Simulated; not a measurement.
The protactinium ion Pa67+, 24 electrons, occupied as [Ar] 3d6.

Method: scalar-relativistic Kohn-Sham, r2SCAN, spin-polarised, spherical densities, finite nucleus; open shells are filled with parallel spins first (spin-orbit coupling, left out, can overturn this in heavy ions); meta-GGA in the generalised Kohn-Sham scheme; Fermi nuclear charge, rms radius 5.6995 fm; computed with a radial shooting solver on a logarithmic mesh with Libxc functionals.

Energy parts (hartree):
total: -22598.6105
kinetic: 27092.4843
electron-nucleus: -52264.7602
Hartree: 2853.8395
exchange-correlation: -280.1741

Orbitals (lengths in bohr, moments of r in powers of bohr; <r^-3> diverges for s and p1/2; r(max) is where P^2 peaks):
| orbital | occ. | eigenvalue (hartree) | r(max) | <r^-3> |
|---|---|---|---|---|
| 1s up | 1 | -4332.702 | 0.008288 | - |
| 1s down | 1 | -4332.700 | 0.008288 | - |
| 2s up | 1 | -950.2398 | 0.04902 | - |
| 2s down | 1 | -949.0657 | 0.04899 | - |
| 2p up | 3 | -822.1778 | 0.04173 | 45780 |
| 2p down | 3 | -821.1919 | 0.04169 | 45900 |
| 3s up | 1 | -355.6272 | 0.1360 | - |
| 3s down | 1 | -354.3033 | 0.1361 | - |
| 3p up | 3 | -319.0618 | 0.1374 | 12190 |
| 3p down | 3 | -317.7480 | 0.1376 | 12100 |
| 3d up | 5 | -290.1250 | 0.1111 | 1389 |
| 3d down | 1 | -288.4059 | 0.1113 | 1383 |

The highest occupied level is 3d down at -7847.9 eV. The spin density at the nucleus is -204.2 e/bohr^3 (1s -22.5, 2s -901.0, 3s 719.4). The density falls to 0.001 e/bohr^3 at r = 0.50 bohr. For comparison, the ionisation energy in NIST's Atomic Spectra Database is 7870 eV (theoretical). In exact Kohn-Sham theory the highest level is minus the ionisation energy, but local and semilocal functionals leave it too shallow, through self-interaction and a potential that decays too fast; potentials with the right tail come closer. Spin moment in Bohr magnetons: 4. Summed over all electrons, <r^2> = 0.3498 bohr^2, which gives a Langevin (diamagnetic) susceptibility term of -0.277 x 10^-6 cm^3/mol.

Timing: the calculation behind this needed 0.12 s of wall time on one thread (processor not recorded).
